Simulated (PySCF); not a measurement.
C5H9NSSi.
Atom-mapped SMILES: `[CH3:1][S:2][c:3]1[cH:4][cH:5][n:6]([SiH3:7])[cH:8]1` (hydrogens: H9, H10, H11 on C1; H12 on C4; H13 on C5; H14, H15, H16 on Si7; H17 on C8)

Level of theory: TDDFT wB97X-D/def2-SVPD, vertical, gas phase, core orbitals frozen in the response (PySCF). The structure is a single GFN2-xTB conformer in the gas phase; no vibrational or solvent corrections. Torsions of this conformer, `[CH3:1][S:2][c:3]1[cH:4][cH:5][n:6]([SiH3:7])[cH:8]1`: C1–S2–C3–C4 171°.

Computed states:

| state | E (eV) | f |
| --- | --- | --- |
| S1 | 5.21 | 0.0077 |
| S2 | 5.57 | 0.0009 |
| S3 | 5.67 | 0.074 |
| S4 | 5.95 | 0.0096 |
| S5 | 6.13 | 0.063 |
| S6 | 6.38 | 0.014 |
| S7 | 6.51 | 0.016 |
| S8 | 6.60 | 0.223 |

Each state is given a Gaussian of 0.3 eV full width at half maximum, with ε(max) = 2.175×10⁸ f / Δν̃ (Δν̃ the width in cm⁻¹). The width is an assumption, not a result. The curve ends short of the highest state used, and states not computed would add to its high-energy end.

Question: Give the broadened spectrum and its maxima.

Answer: 
E (eV), ε (L mol⁻¹ cm⁻¹) and a bar:
```
     4.76          1 
     4.79          3 
     4.82          6 
     4.85         12 
     4.88         23 
     4.91         41 
     4.94         70 
     4.96         97 
     4.99        151 #
     5.02        221 #
     5.05        307 #
     5.08        403 ##
     5.11        501 ##
     5.14        589 ###
     5.17        657 ###
     5.19        686 ###
     5.22        704 ###
     5.25        693 ###
     5.28        666 ###
     5.31        646 ###
     5.34        664 ###
     5.37        758 ###
     5.40        966 ####
     5.42       1188 #####
     5.45       1663 #######
     5.48       2316 ##########
     5.51       3128 ##############
     5.54       4043 ##################
     5.57       4971 ######################
     5.60       5802 ##########################
     5.63       6422 ############################
     5.65       6673 ##############################
     5.68       6767 ##############################
     5.71       6526 #############################
     5.74       6007 ###########################
     5.77       5314 ########################
     5.80       4573 ####################
     5.83       3910 #################
     5.86       3423 ###############
     5.88       3229 ##############
     5.91       3158 ##############
     5.94       3343 ###############
     5.97       3747 #################
     6.00       4303 ###################
```

Maxima: 237 nm (5.22 eV), ε about 700, made up of S1 (98%); 219 nm (5.67 eV), ε about 6800, made up of S3 (98%) (ε in L mol⁻¹ cm⁻¹; maxima over ε = 5, shares over 10%). At its high-energy end, 6.00 eV, the curve is still rising (ε about 4300, from S4 and S5).

Question: On this curve, what absorbance would a 10⁻⁵ mol/L sample give at 222 nm over a 1 cm path?

Answer: 222 nm is 5.585 eV, where ε is about 5400 L mol⁻¹ cm⁻¹, so A = ε c l ≈ 0.054 (Beer–Lambert, with the gas-phase spectrum and the assumed width).

Question: Coming from long wavelengths, where does ε first pass 100 L mol⁻¹ cm⁻¹?

Answer: At about 250 nm (4.96 eV), 0.25 eV below S1.

Question: What would ε be at 5.67 eV, the highest of these maxima, with half the width (0.15 eV)?

Answer: About 13300 L mol⁻¹ cm⁻¹ against 6780, a factor of about 1.96; a lone state at its own centre would give exactly 2.

The run took 60 s on Arm Neoverse V2, one thread, shared host with 32 logical CPUs at a one-minute load of 19, and the process peaked at 1.1 GiB of memory.
